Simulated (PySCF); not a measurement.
Several molecules and their computed UV-vis stick spectra, shuffled. Computed with TDDFT PBE0/def2-SVPD, vertical, gas phase, core orbitals frozen in the response (PySCF 2.14.0, density-fitted response routines). Geometries: GFN2-xTB; one conformer of each isolated species. Triplets are in the Tamm–Dancoff approximation. Ions are computed without counter-ions or solvent.

A. `[o+]1ccc(F)cc1`
B. `CC#CC#CC(=O)[O-]`
C. `[H]/N=C\[C@@H](C)[S@](=O)CC`
D. `CCC[Si+](C)C`

Lowest singlet levels (six at most, fewer where fewer were computed) with oscillator strengths:

1. 4.62 eV (f 0.016); 5.07 eV (f 0.007); 5.72 eV (f 0.022); 5.99 eV (f 0.109); 6.28 eV (f 0.033); 6.49 eV (f 0.024); T1 3.95 eV
2. 5.62 eV (f 0.124); 6.16 eV (f 0.032); 6.72 eV (f 0.000); 6.87 eV (f 0.002); 7.36 eV (f 0.202); 7.58 eV (f 0.520); T1 3.93 eV
3. 4.49 eV (f 0.001); 5.12 eV (f 0.002); 5.41 eV (f 0.012); 5.49 eV (f 0.001); 6.10 eV (f 0.009); 6.93 eV (f 0.003); T1 4.11 eV
4. 3.70 eV (f 0.000); 4.39 eV (f 0.000); 4.50 eV (f 0.029); 4.52 eV (f 0.000); 4.82 eV (f 0.007); 4.91 eV (f 0.000); T1 3.46 eV

Task: Which spectrum belongs to which structure?

Result: 1 = C, 2 = A, 3 = D, 4 = B.
- A: S1 at 5.62 eV, HOMO→LUMO (91%); Löwdin shares by element: HOMO carbon 83% or more (atoms not listed hold the other 17%); LUMO carbon 58% or more, oxygen 17% (atoms not listed hold the other 25%); HOMO -14.36 and LUMO -8.01 eV; point group C2v, 1 of its 6 listed states under f = 0.0005.
- B: S1 at 3.70 eV, HOMO→LUMO (95%); Löwdin shares by element: HOMO oxygen 70%, carbon 16% or more; LUMO (one of a set within 0.03 eV) carbon 70% or more (atoms not listed hold the other 30%); HOMO -2.14 and LUMO 2.97 eV.
- C: S1 at 4.62 eV, HOMO→LUMO (83%); Löwdin shares by element: HOMO oxygen 45%, sulfur 28%, carbon 15% or more; LUMO carbon 37% or more, nitrogen 32%, sulfur 10% (atoms not listed hold the other 20%); HOMO -6.90 and LUMO -0.98 eV.
- D: S1 at 4.49 eV, HOMO→LUMO (96%); Löwdin shares by element: HOMO carbon 40% or more, hydrogen 13% or more, silicon 12% (atoms not listed hold the other 35%); LUMO silicon 51%, carbon 31% or more (atoms not listed hold the other 18%); HOMO -13.35 and LUMO -7.45 eV.
C and D have S1 within 0.13 eV of each other; their strongest listed levels stand at 5.99 eV (f 0.109) and 5.41 eV (f 0.012).

Cost: 4 timed runs behind this (TDDFT PBE0/def2-SVPD; inputs of 11 to 19 atoms) needed 19 to 91 s of wall time each, on one thread of Arm Neoverse V1 or Intel Xeon Platinum 8488C. The hosts were shared with other jobs, which can slow a run.
